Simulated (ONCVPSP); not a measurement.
**neodymium: ONCV pseudisation with PBEsol, scalar-relativistic reference atom.**

ONCVPSP 4.0.1 was run on this input:

```
# ATOM AND REFERENCE CONFIGURATION
# atsym  z   nc   nv     iexc    psfile
  Nd 60.00    8    4  -116133      upf
#
#   n    l    f
    1    0    2.00
    2    0    2.00
    2    1    6.00
    3    0    2.00
    3    1    6.00
    3    2   10.00
    4    0    2.00
    4    1    6.00
    4    2   10.00
    4    3    3.00
    5    0    2.00
    5    1    6.00
#
# PSEUDOPOTENTIAL AND OPTIMIZATION
# lmax
    3
#
#   l,   rc,      ep,       ncon, nbas, qcut
    0    2.25    0.00    4    7    5.10
    1    2.30    0.00    4    9    7.60
    2    0.95    0.00    4    8   20.10
    3    1.45    0.00    3    8   12.20
#
# LOCAL POTENTIAL
# lloc, lpopt,  rc(5),   dvloc0
    4    5    0.90    0.00
#
# VANDERBILT-KLEINMAN-BYLANDER PROJECTORs
# l, nproj, debl
    0    2    0.70
    1    2    1.70
    2    3    1.10
    3    2    1.70
#
# MODEL CORE CHARGE
# icmod, fcfact, rcfact
    3    5.25    1.25
#
# LOG DERIVATIVE ANALYSIS
# epsh1, epsh2, depsh
   -7.00    5.00    0.04
#
# OUTPUT GRID
# rlmax, drl
    6.00    0.01
#
# TEST CONFIGURATIONS
# ncnf
    4
# nvcnf
#   n    l    f
    5
    4    2   10.00
    4    3    4.00
    5    0    2.00
    5    1    6.00
    6    0    2.00
#
    5
    4    2   10.00
    4    3    4.00
    5    0    2.00
    5    1    6.00
    6    0    1.00
#
    4
    4    2   10.00
    4    3    4.00
    5    0    2.00
    5    1    6.00
#
    5
    4    2   10.00
    4    3    4.00
    5    0    2.00
    5    1    6.00
    6    0    1.50
#
```

Command:

```bash
oncvpsp.x < Nd.dat > Nd.out
```

Output (shortened: citation, most of the input echo, consistency checks and plot data are left out):

```
ONCVPSP  (Optimized Norm-Conservinng Vanderbilt PSeudopotential)
scalar-relativistic version 4.0.1

#   n    l    f        energy (Ha)
    1    0    2.00    -1.5954627E+03
    2    0    2.00    -2.5901627E+02
    2    1    6.00    -2.3168730E+02
    3    0    2.00    -5.7098556E+01
    3    1    6.00    -4.8481470E+01
    3    2   10.00    -3.6520646E+01
    4    0    2.00    -1.2254172E+01
    4    1    6.00    -9.4258769E+00
    4    2   10.00    -5.4044626E+00
    4    3    3.00    -1.1331075E+00
    5    0    2.00    -2.4803465E+00
    5    1    6.00    -1.7667594E+00

Reference configufation results
  iterations    22
  all-electron total energy (Ha)   -9.61903534D+03

Begin loop to  construct optimized pseudo wave functions
and semi-local pseudopoentials for all angular momenta

WARNING wellstate: moderately localized bound state found for n= 6 l=  0
WARNING scattering state with energy  0.05000000
WARNING will be used for the first projector

   Wellstate for l =  0  n =  7
     eigenvalue =   0.0500
     asymptotic potential =   0.5500
     half-point radius =  3.8823

Calculating optimized projector #   1

 for l=   0

    Fraction of norm inside rc  0.945196
    Optimizing pswf for qcut=   5.11 a_B^-1,  ecut=  13.04 Ha
    Residual kinetic energy error=  1.44D-05 Ha

    Energy error per electron        Cutoff
         Ha          eV             Ha
         0.01000     0.27211        7.21
         0.00100     0.02721        9.74
         0.00010     0.00272       11.50
         0.00001     0.00027       15.17

Calculating optimized projector #   2

 for l=   0

    Fraction of norm inside rc  0.083921
    Optimizing pswf for qcut=   5.11 a_B^-1,  ecut=  13.04 Ha
    Residual kinetic energy error=  5.87D-05 Ha

    Energy error per electron        Cutoff
         Ha          eV             Ha
         0.01000     0.27211        6.99
         0.00100     0.02721       10.24
         0.00010     0.00272       12.52
         0.00001     0.00027       26.67

WARNING wellstate: negative energy specified for n= 6 l=  1
WARNING scattering state with energy  0.25000000
WARNING will be used for the first projector

   Wellstate for l =  1  n =  7
     eigenvalue =   0.2500
     asymptotic potential =   0.7500
     half-point radius =  4.2721

Calculating optimized projector #   1

 for l=   1

    Fraction of norm inside rc  0.882301
    Optimizing pswf for qcut=   7.60 a_B^-1,  ecut=  28.87 Ha
    Residual kinetic energy error=  2.73D-09 Ha

    Energy error per electron        Cutoff
         Ha          eV             Ha
         0.01000     0.27211        9.44
         0.00100     0.02721       14.43
         0.00010     0.00272       18.04
         0.00001     0.00027       21.04

Calculating optimized projector #   2

 for l=   1

    Fraction of norm inside rc  0.080111
    Optimizing pswf for qcut=   7.60 a_B^-1,  ecut=  28.87 Ha
    Residual kinetic energy error=  6.66D-09 Ha

    Energy error per electron        Cutoff
         Ha          eV             Ha
         0.01000     0.27211        5.84
         0.00100     0.02721       14.09
         0.00010     0.00272       18.24
         0.00001     0.00027       21.64

WARNING wellstate: negative energy specified for n= 5 l=  2
WARNING scattering state with energy  0.25000000
WARNING will be used for the first projector

   Wellstate for l =  2  n =  6
     eigenvalue =   0.2500
     asymptotic potential =   0.7500
     half-point radius =  2.5236

   Wellstate for l =  2  n =  7
     eigenvalue =   1.3500
     asymptotic potential =   1.8500
     half-point radius =  3.3199

Calculating optimized projector #   1

 for l=   2

    Fraction of norm inside rc  0.835917
    Optimizing pswf for qcut=  20.09 a_B^-1,  ecut= 201.75 Ha
    Residual kinetic energy error=  4.00D-08 Ha

    Energy error per electron        Cutoff
         Ha          eV             Ha
         0.01000     0.27211       78.90
         0.00100     0.02721       99.73
         0.00010     0.00272      119.83
         0.00001     0.00027      137.72

Calculating optimized projector #   2

 for l=   2

    Fraction of norm inside rc  0.014694
    Optimizing pswf for qcut=  20.09 a_B^-1,  ecut= 201.75 Ha
    Residual kinetic energy error=  1.10D-09 Ha

    Energy error per electron        Cutoff
         Ha          eV             Ha
         0.01000     0.27211       52.40
         0.00100     0.02721       74.70
         0.00010     0.00272       96.35
         0.00001     0.00027      116.74

Calculating optimized projector #   3

 for l=   2

    Fraction of norm inside rc  0.013875
    Optimizing pswf for qcut=  20.09 a_B^-1,  ecut= 201.75 Ha
    Residual kinetic energy error=  5.21D-10 Ha

    Energy error per electron        Cutoff
         Ha          eV             Ha
         0.01000     0.27211       53.41
         0.00100     0.02721       75.76
         0.00010     0.00272       97.43
         0.00001     0.00027      118.06

   Wellstate for l =  3  n =  6
     eigenvalue =   0.5669
     asymptotic potential =   1.0669
     half-point radius =  4.1838

Calculating optimized projector #   1

 for l=   3

    Fraction of norm inside rc  0.847504
    Optimizing pswf for qcut=  12.19 a_B^-1,  ecut=  74.27 Ha
    Residual kinetic energy error=  2.00D-06 Ha

    Energy error per electron        Cutoff
         Ha          eV             Ha
         0.01000     0.27211       52.07
         0.00100     0.02721       59.83
         0.00010     0.00272       65.73
         0.00001     0.00027       70.31

Calculating optimized projector #   2

 for l=   3

    Fraction of norm inside rc  0.043871
    Optimizing pswf for qcut=  12.19 a_B^-1,  ecut=  74.27 Ha
    Residual kinetic energy error=  1.66D-06 Ha

    Energy error per electron        Cutoff
         Ha          eV             Ha
         0.01000     0.27211       46.72
         0.00100     0.02721       56.86
         0.00010     0.00272       64.14
         0.00001     0.00027       69.81

Construct Vanderbilt / Kleinmman-Bylander projectors

B matrix Hermiticity error, ll=   0
   1   2   -2.0369E-04

  Orthonormal projector coefficients  1.6861E+01  1.2367E+00

B matrix Hermiticity error, ll=   1
   1   2   -1.4917E-04

  Orthonormal projector coefficients  1.2442E+01  9.3891E-01

B matrix Hermiticity error, ll=   2
   1   2   -8.2698E-04
   1   3    9.5729E-04
   2   3    3.0492E-05

  Orthonormal projector coefficients -2.2889E+00  1.9889E+00  6.8201E-02

B matrix Hermiticity error, ll=   3
   1   2   -2.0563E-04

  Orthonormal projector coefficients -7.4323E+00 -3.7511E+00

Model core correction analysis
  based on d2Exc/dn_idn_j

d2excae - all-electron derivatives

   -3.056378D-02   -2.169815D-02   -7.195165D-03   -4.735604D-03
   -2.169822D-02   -1.976211D-02   -1.361849D-02   -1.072823D-02
   -7.195063D-03   -1.361813D-02   -2.614127D-02   -2.357548D-02
   -4.735578D-03   -1.072792D-02   -2.357541D-02   -2.421590D-02

d2excps - pseudofunction derivatives with no core correction

   -4.827936D-02   -2.928741D-02   -1.204534D-02   -5.817813D-03
   -2.928752D-02   -2.941110D-02   -1.799115D-02   -1.322773D-02
   -1.204544D-02   -1.799108D-02   -2.346117D-02   -2.258424D-02
   -5.817827D-03   -1.322753D-02   -2.258401D-02   -2.445786D-02

rms 2nd derivative error    6.282303E-03

rmatch, rhocmatch    0.5529   63.6794

Teter function model core charge with specified parameters

d2excps - pseudofunction derivatives with core correction

   -3.706224D-02   -2.639774D-02   -1.083382D-02   -5.636927D-03
   -2.639767D-02   -2.856966D-02   -1.776140D-02   -1.321122D-02
   -1.083383D-02   -1.776131D-02   -2.337584D-02   -2.258327D-02
   -5.636930D-03   -1.321102D-02   -2.258305D-02   -2.446619D-02

rms 2nd derivative error    3.940332E-03

Pseudoatom total energy -255.685060

Diagnostic tests using Vanderbilt-Kleinman-Bylander pseudopotentials
  1 or more projectors used as specified by nproj input data

   l    rcore       rmatch      e in        delta e   norm test  slope test

   0   2.2552591   2.3237336  -2.4803465   0.0000005   1.0001159   1.0001121
   0   2.2552591   2.3237336   0.0500000   0.0000164   1.0001553   1.0001553

   1   2.3098744   2.3800072  -1.7667594   0.0000004   1.0001222   1.0001293
   1   2.3098744   2.3800072   0.2500000   0.0000208   1.0001533   1.0001533

   2   0.9529875   0.9819223  -5.4044626   0.0005929   1.0002835   1.0004799
   2   0.9529875   0.9819223   0.2500000   0.0021512   1.0008290   1.0008290
   2   0.9529875   0.9819223   1.3500000   0.0023330   1.0008762   1.0008762

   3   1.4572828   1.5015291  -1.1331075  -0.0000276   1.0001812   1.0001490
   3   1.4572828   1.5015291   0.5668925  -0.0000174   1.0004114   1.0004114

 Testing for bound ghosts
   n   l    E NL Schr. Eq   E Basis Diag.   E Cutoff

       0                      -11.698767     37.46  WARNING - GHOST(-)
   1   0       -2.480346       -2.480316     37.46

       1                       -2.729968     74.32  WARNING - GHOST(-)
   2   1       -1.766759       -1.766758     74.32

   3   2       -5.403870       -5.403806    489.22

   4   3       -1.133135       -1.132537    183.20

 Testing for highly-localized positive-energy ghosts
       l    <radius>/rc     E Basis Diag.   E Cutoff

Test configuration 0

   n   l     f        eae           eps        diff
   1   0  2.0000-1595.46271288
   2   0  2.0000 -259.01627459
   2   1  6.0000 -231.68729606
   3   0  2.0000  -57.09855595
   3   1  6.0000  -48.48147034
   3   2 10.0000  -36.52064644
   4   0  2.0000  -12.25417228
   4   1  6.0000   -9.42587694
   4   2 10.0000   -5.40446257   -5.40386970    5.93D-04
   4   3  3.0000   -1.13310750   -1.13313515   -2.76D-05
   5   0  2.0000   -2.48034646   -2.48034595    5.15D-07
   5   1  6.0000   -1.76675943   -1.76675900    4.28D-07

    Total energies and differences
      AE_ref= -9.61903534D+03  AE_tst= -9.61903534D+03  dif=  0.00D+00
      PS_ref= -2.55685060D+02  PS_tst= -2.55685060D+02  dif=  0.00D+00
      PSP excitation error=  0.00D+00

Test configuration 1

   n   l     f        eae           eps        diff
   1   0  2.0000-1594.35386817
   2   0  2.0000 -257.88714703
   2   1  6.0000 -230.56129286
   3   0  2.0000  -55.94130990
   3   1  6.0000  -47.32489188
   3   2 10.0000  -35.36654079
   4   0  2.0000  -11.11653033
   4   1  6.0000   -8.29424768
   4   2 10.0000   -4.28389159   -4.28298491    9.07D-04
   4   3  4.0000   -0.06566345   -0.07307947   -7.42D-03
   5   0  2.0000   -1.48795815   -1.47921956    8.74D-03
   5   1  6.0000   -0.81206684   -0.81111447    9.52D-04
   6   0  2.0000   -0.12937287   -0.12889716    4.76D-04

    Total energies and differences
      AE_ref= -9.61903534D+03  AE_tst= -9.62046890D+03  dif= -1.43D+00
      PS_ref= -2.55685060D+02  PS_tst= -2.57121473D+02  dif= -1.44D+00
      PSP excitation error=  2.85D-03

Test configuration 2

   n   l     f        eae           eps        diff
   1   0  2.0000-1594.57217656
   2   0  2.0000 -258.10436890
   2   1  6.0000 -230.77866141
   3   0  2.0000  -56.15709664
   3   1  6.0000  -47.54070945
   3   2 10.0000  -35.58249259
   4   0  2.0000  -11.33284411
   4   1  6.0000   -8.51076578
   4   2 10.0000   -4.50075488   -4.50102012   -2.65D-04
   4   3  4.0000   -0.28283814   -0.29113248   -8.29D-03
   5   0  2.0000   -1.70791753   -1.69910913    8.81D-03
   5   1  6.0000   -1.03150051   -1.03049865    1.00D-03
   6   0  1.0000   -0.30127774   -0.30044966    8.28D-04

    Total energies and differences
      AE_ref= -9.61903534D+03  AE_tst= -9.62025469D+03  dif= -1.22D+00
      PS_ref= -2.55685060D+02  PS_tst= -2.56908250D+02  dif= -1.22D+00
      PSP excitation error=  3.84D-03

Test configuration 3

   n   l     f        eae           eps        diff
   1   0  2.0000-1594.82882118
   2   0  2.0000 -258.35933205
   2   1  6.0000 -231.03381173
   3   0  2.0000  -56.41006597
   3   1  6.0000  -47.79371789
   3   2 10.0000  -35.83568739
   4   0  2.0000  -11.58637017
   4   1  6.0000   -8.76453314
   4   2 10.0000   -4.75491320   -4.75704602   -2.13D-03
   4   3  4.0000   -0.53655357   -0.54610152   -9.55D-03
   5   0  2.0000   -1.96473203   -1.95586782    8.86D-03
   5   1  6.0000   -1.28609679   -1.28501003    1.09D-03

    Total energies and differences
      AE_ref= -9.61903534D+03  AE_tst= -9.61986180D+03  dif= -8.26D-01
      PS_ref= -2.55685060D+02  PS_tst= -2.56516295D+02  dif= -8.31D-01
      PSP excitation error=  4.77D-03

Test configuration 4

   n   l     f        eae           eps        diff
   1   0  2.0000-1594.45766353
   2   0  2.0000 -257.99049404
   2   1  6.0000 -230.66470816
   3   0  2.0000  -56.04401346
   3   1  6.0000  -47.42760990
   3   2 10.0000  -35.46931967
   4   0  2.0000  -11.21949582
   4   1  6.0000   -8.39731070
   4   2 10.0000   -4.38712160   -4.38673251    3.89D-04
   4   3  4.0000   -0.16912971   -0.17694782   -7.82D-03
   5   0  2.0000   -1.59275835   -1.58398652    8.77D-03
   5   1  6.0000   -0.91675114   -0.91578072    9.70D-04
   6   0  1.5000   -0.21314397   -0.21249911    6.45D-04

    Total energies and differences
      AE_ref= -9.61903534D+03  AE_tst= -9.62038319D+03  dif= -1.35D+00
      PS_ref= -2.55685060D+02  PS_tst= -2.57036354D+02  dif= -1.35D+00
      PSP excitation error=  3.44D-03
```

Note: ghosts flagged at negative energy: s at -318.3 eV, p at -74.3 eV; no localised positive-energy state flagged. A true bound ghost makes a file unfit for plane-wave use.

The run took about 8 s on one core of a shared server CPU.
